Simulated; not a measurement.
Input (RI-MP2/def2-QZVPPD): A basis named .json is the Basis Set Exchange file of that set.

Input:
```yaml
crystal:
  periodic: [false, false, false]
  atoms:
    - {symbol: B, position_ang: [-0.66503886, 0.05057511, -0.01894431]}
    - {symbol: N, position_ang: [0.70388039, 0.07004987, 0.02414072]}
    - {symbol: H, position_ang: [-1.37605239, -0.96558513, -0.07461875]}
    - {symbol: H, position_ang: [-1.30721419, 1.10293443, -0.00402462]}
    - {symbol: H, position_ang: [1.08129813, -0.88057398, 0.00437982]}
basis:
  gaussian:
    orbitals: def2-QZVPPD.json
    fitting: {mean_field: def2-universal-jkfit, correlation: def2-QZVPPD-RIFIT.json}
total_charge: -1
magnetization: {spin_polarized: false}
correlation: {method: mp2, electrons: outside_noble_gas}
```

Output:

```
WARN dft: RAYON_NUM_THREADS=1 ignored (pool sized by the plan → 1); use --threads N
Functional definition: HF
integrals: 0.14 GiB planned
206 factors; integrals over basis functions are off by at most 2.1e0 eV
mean field: 0.36 GiB planned
mean field evaluation 1: about -2200.3436 eV, gradient 1.7e1 eV
mean field evaluation 2: about -2201.2066 eV, gradient 7.3e0 eV
mean field evaluation 4: about -2201.3654 eV, gradient 6.0e-1 eV
mean field evaluation 8: about -2201.3679 eV, gradient 1.1e-6 eV
mean field -2201.36789951 eV, -80.8987781661 hartree, gradient 1.1e-6 eV, S^2 0.000000; 0 other end points of the search recorded, 0 dependent functions left out
2 core orbitals not correlated
509 factors; their error is unknown
reference -2201.36789951 eV, -80.8987781661 hartree; 6, 6 occupied and 217, 217 virtual orbitals, 509 factors
second order -10.01637316 eV of doubles, -0.00000000 eV of singles
Total energy: -2211.38427267 eV, -81.2668730904 hartree
```
